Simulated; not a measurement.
Results of a calculation; reference values are marked as such.
Trend from Rf3+ to Hs3+: ionisation energy by Delta-SCF between NIST ground configurations, and size. Level of theory: scalar-relativistic Kohn-Sham, PBEsol, spin-unpolarised, spherical densities, finite nucleus; Fermi nuclear charge, rms radius of each element as measured or else 0.836 A^(1/3) + 0.57 fm (a radial shooting solver on a logarithmic mesh with Libxc functionals).

species      configuration  configuration of the ion  IE (eV)  NIST (eV)       kind  outermost  <r> outermost (bohr)  r at 0.001 e/bohr^3 (bohr)
Rf3+         [Rn] 5f14 7s1                 [Rn] 5f14   31.881      31.87     theory         7s                  2.69                        3.79
Db3+         [Rn] 5f14 6d2             [Rn] 5f14 6d1   32.646         33     theory         6d                  2.05                        3.58
Sg3+         [Rn] 5f14 6d3             [Rn] 5f14 6d2   34.595       35.5  semi-emp.         6d                  1.97                        3.63
Bh3+         [Rn] 5f14 6d4             [Rn] 5f14 6d3   36.505       37.3  semi-emp.         6d                  1.90                        3.64
Hs3+     [Rn] 5f14 6d4 7s1             [Rn] 5f14 6d4   37.966       37.7  semi-emp.         7s                  2.37                        3.76

Reference values: NIST Atomic Spectra Database (exp. = measured, semi-emp. = semi-empirical, theory = theoretical value adopted there). Spin polarisation and multiplet splitting are left out, so open shells lie too high by an amount that depends on their filling. Spin-orbit splitting is averaged out at the scalar-relativistic level.

Beside tabulated values, note that spin-unpolarised runs miss the spin-polarisation part of the exchange energy of open shells, and scalar-relativistic runs lack spin-orbit coupling.

Cost: 10 timed runs behind this needed 0.23 to 0.26 s of wall time each (median 0.24 s), on one thread (processor not recorded).
